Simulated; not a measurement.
`[NH2][AlH][CH2][SiH3]`, relaxed with RKS PBE-D4/def2-SVP from a rough embedded geometry. The force threshold is 0.03 eV/Å; the program also tests the step.

The species carries charge 0 and has multiplicity 1.

Start:

```xyz
12

N    -0.750   -0.659    2.428
Al   -0.970   -0.348    0.607
C     0.192    0.997   -0.246
Si    1.185    0.198   -1.706
H    -1.683   -0.550    2.908
H    -0.569   -1.742    2.555
H    -2.057   -1.146   -0.280
H     0.871    1.441    0.431
H    -0.495    1.818   -0.721
H     2.012    1.219   -2.282
H     0.254   -0.378   -2.618
H     2.011   -0.851   -1.075
```

Q: By how much does the energy fall, and how many steps does the optimiser take? (An estimate is asked.)

A: the program gave: 89.44 kJ/mol, in 19 steps, 2 of them rejected.

Q: Which bonds change most? (Estimate.)

A: Computed: Si4–H11 from 1.425 to 1.508 Å; N1–H6 from 1.106 to 1.023 Å; Si4–H10 from 1.435 to 1.509 Å; N1–Al2 from 1.860 to 1.787 Å.

Q: Give the relaxed structure. (Best estimate.)

A: the program gave:
```xyz
12

N    -0.865   -0.901    2.204
Al   -1.150   -0.418    0.508
C    -0.013    0.957   -0.319
Si    1.243    0.274   -1.548
H    -0.157   -0.516    2.834
H    -1.400   -1.624    2.693
H    -2.335   -1.159   -0.267
H     0.530    1.531    0.464
H    -0.664    1.675   -0.866
H     2.077    1.351   -2.197
H     0.548   -0.490   -2.647
H     2.187   -0.681   -0.860
```
